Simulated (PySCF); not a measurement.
Unknown compound

Molecular formula: C₅H₁₀N₂O. Simulated spectra:

1H NMR (300 MHz, computed): δ 3.08 (s, 4H), 2.77 (s, 6H).

13C{1H} NMR (computed): δ 165.4, 49.1, 33.4.

- shieldings: GIAO B97-2/pcSseg-2
- geometry: PBE0-D3(BJ)/def2-TZVP
- run in PySCF 2.14.0 with density-fitted response routines
- averaged over atoms made equivalent by symmetry, fast rotation or ring inversion, no relativistic terms, no solvent model, one conformer

Scale: 1H and 13C vs TMS (reference shieldings calculated alike).

What is the structure?

Answers


Rings plus π bonds: 2 (1 ring in the answer). 3 carbon signals for 5 carbons: some carbons are equivalent by symmetry or fast rotation. Carbon types of the structure: 1 × C, 2 × CH2, 2 × CH3, which accounts for all hydrogens. δC 165.4: urea carbonyl carbon; lone-pair donation from the attached heteroatom keeps it upfield of a ketone carbonyl. δC 49.1: sp3 CH2 bonded to N; the inductive effect lowers its shielding. δC 33.4: methyl carbon bonded to N; deshielded by the electronegative neighbour. δH 3.08: hydrogen on an sp3 CH2 bonded to N; its carbon carries N, an electronegative neighbour. δH 2.77: hydrogen on a methyl carbon bonded to N; its carbon carries N, an electronegative neighbour.

These data were computed for 1,3-Dimethyl-2-Imidazolidione (SMILES CN1CCN(C)C1=O).

The shifts were computed for this structure.

Shifts are as computed. Against solution values, carbons near 30 ppm lie about +3 ppm off and those near 130 ppm about +7 ppm. Of 1211 compounds with measured shifts, 218 miss one by over three times the rms of a fit or turn the order of signals round; such compounds aren't used in these exercises. Multiplicities follow the n + 1 count of equivalent neighbours, as no J values were calculated; m marks all less simple cases, F and P coupling included.

Cost: the B97-2/pcSseg-2 NMR shielding run behind this (18 atoms in its input) needed 50 s (wall time) on 2 threads of AMD EPYC 7R13, with a peak memory of 2.6 GiB. The host was shared, so the time is rough.
